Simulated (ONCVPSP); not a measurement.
Building the ONCV potential for Al (Z = 13) (PBE, non-relativistic).

ONCVPSP 4.0.1 input, shortened (lines: element, Z, core and valence counts, functional; n l f; lmax; l rc ep ncon nbas qcut; lloc lpopt rc5 dvloc0; l nproj debl; icmod fcfact rcfact), PBE, non-relativistic:

```
  Al 13.00    3    2        4      upf
    1    0    2.00
    2    0    2.00
    2    1    6.00
    3    0    2.00
    3    1    1.00
    1
    0    1.45    0.00    4    7    3.50
    1    1.80    0.00    3    7    4.30
    0    5    1.45    0.00
    0    0    2.60
    1    2    2.20
    3    2.75    1.55
```

All-electron outer shells of the reference configuration (PBE, non-relativistic, ld1.x):

```csv
shell,level (eV),outermost node (bohr),outermost maximum (bohr)
2s,-107.72,0.17,0.50
2p,-69.68,–,0.43
3s,-7.73,0.80,2.09
3p,-2.72,0.82,2.64
```

Problem. Does the generator finish with these settings?

Solution. No. ONCVPSP 4.0.1 stopped with "optimize: ERROR ps0norm > uunorm, code will stop": the continuity conditions at rc already need more norm inside rc than the all-electron wave has, so norm conservation cannot be met. It happened in the s channel.

The ONCVPSP run behind this lasted 0.29 s of wall time on one thread (processor not recorded).
